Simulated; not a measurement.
Reaction (ligand exchange at a B–N bond): `BNC(C)=O` + orthosilicic acid → `BO[Si](O)(O)O` + `CC(N)=O`

Program: an electronic-structure code. Geometries: PBE0-D4/def2-TZVP. ΔE: electronic, gas phase. CBS: MP2 limit from def2 TZ/QZ plus the TZ coupled-cluster correction, frozen cores. This one scheme is used for every species. Functionals use def2-TZVPP. Each species was taken in one conformer, which may not be the lowest.

`BNC(C)=O`:

```xyz
11

B    -1.142   -0.942    1.456
N    -0.374   -0.047    0.686
C     0.173   -0.292   -0.583
C     0.953    0.864   -1.150
O     0.028   -1.336   -1.157
H    -1.524   -0.555    2.520
H    -1.378   -2.027    1.034
H    -0.176    0.873    1.049
H     1.798    1.106   -0.499
H     0.322    1.755   -1.218
H     1.320    0.601   -2.138
```

`O[Si](O)(O)O`:

Cartesian coordinates in Å:
```
O 0.474 1.561 0.005
Si 0.000 0.000 0.000
O 1.296 -0.872 -0.470
O -1.205 -0.374 -1.033
O -0.564 -0.314 1.498
H 1.079 1.827 -0.689
H 1.122 -1.756 -0.796
H -2.096 -0.177 -0.742
H -0.104 0.106 2.226
```

`BO[Si](O)(O)O`:

```xyz
11

B     1.904   -0.772   -0.063
O     1.048    0.223    0.234
Si   -0.589    0.335    0.143
O    -1.349   -1.064    0.467
O    -1.119    1.348    1.293
O    -0.852    0.860   -1.379
H     3.078   -0.573    0.074
H     1.489   -1.833   -0.455
H    -1.271   -1.767   -0.179
H    -0.592    2.128    1.469
H    -1.748    1.114   -1.605
```

`CC(N)=O`:

Z-matrix (Å, degrees):
```
C
C 1 1.509
H 1 1.091 2 108.4
H 1 1.091 2 113.9 3 121.6
H 1 1.090 2 108.5 3 -116.4
N 2 1.357 1 115.7 3 -115.7
O 2 1.212 1 122.1 3 63.9
H 6 1.002 2 122.4 1 -0.1
H 6 1.005 2 118.3 1 179.1
```

```json
{"species": "`BNC(C)=O`", "PBE0-D4 energy (Eh)": "-234.50914"}
{"species": "`O[Si](O)(O)O`", "PBE0-D4 energy (Eh)": "-592.73512"}
{"species": "`BO[Si](O)(O)O`", "PBE0-D4 energy (Eh)": "-618.17755"}
{"species": "`CC(N)=O`", "PBE0-D4 energy (Eh)": "-209.07153"}
```

(1) Work out ΔE.

Largest T1 diagnostic among the species: 0.015.

Answers

(1) ΔE = (-618.17755) + (-209.07153) − (-234.50914) − (-592.73512) = -0.00482 Eh = -12.7 kJ/mol. CCSD(T)/CBS gives -10.1 kJ/mol.

In def2-TZVPP, CCSD(T) changes the Hartree–Fock value by +10.4 kJ/mol (the triples alone add +0.9 kJ/mol) and MP2 changes it by +9.6 kJ/mol.

Wall-clock times of runs on species here (9 to 11 atoms): PBE0-D4/def2-TZVPP single point (4 runs), 1.5 to 5 s each on 2 to 4 threads; PBE0-D4/def2-TZVP relaxation (4 runs), 13 to 77 s each on 2 to 4 threads; CCSD(T)/def2-TZVPP single point (4 runs), 10 s to 4.6 min each on 2 to 4 threads, plus one NVIDIA H100 GPU for one of the runs; PBE0-D4/def2-TZVP vibrational analysis (3 runs), 54 s to 4.1 min each on 2 to 4 threads. They ran on Arm Neoverse V1 or Arm Neoverse V2 (where recorded). Some hosts and some GPUs were shared with other jobs. The program was a development build.
